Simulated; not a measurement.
The numbers below are computed, except where a source is named.
Species: the radium ion Ra2+. Configuration: [Rn]. Level of theory: non-relativistic Kohn-Sham, TPSS, spin-polarised, spherical densities, point nucleus; meta-GGA in the generalised Kohn-Sham scheme; relativity is left out, which matters for an element this heavy (a radial shooting solver on a logarithmic mesh with Libxc functionals).

Unscreened Slater integrals over Kohn-Sham orbitals (eV). They are taken over the spin-up orbitals.

| integral | value |
|---|---|
| F0(6p,6p) | 11.570 |
| F2(6p,6p) | 6.3735 |
| F0(6p,6s) | 12.218 |
| G1(6p,6s) | 8.3782 |
| F0(6p,5d) | 14.188 |
| F2(6p,5d) | 4.4570 |
| G1(6p,5d) | 1.2315 |
| G3(6p,5d) | 1.1983 |
| F0(6s,6s) | 13.030 |
| F0(6s,5d) | 15.686 |
| G2(6s,5d) | 1.8464 |
| F0(5d,5d) | 24.871 |
| F2(5d,5d) | 13.220 |
| F4(5d,5d) | 8.9824 |

Time and hardware: the run behind this needed 0.23 s on one thread (processor not recorded).
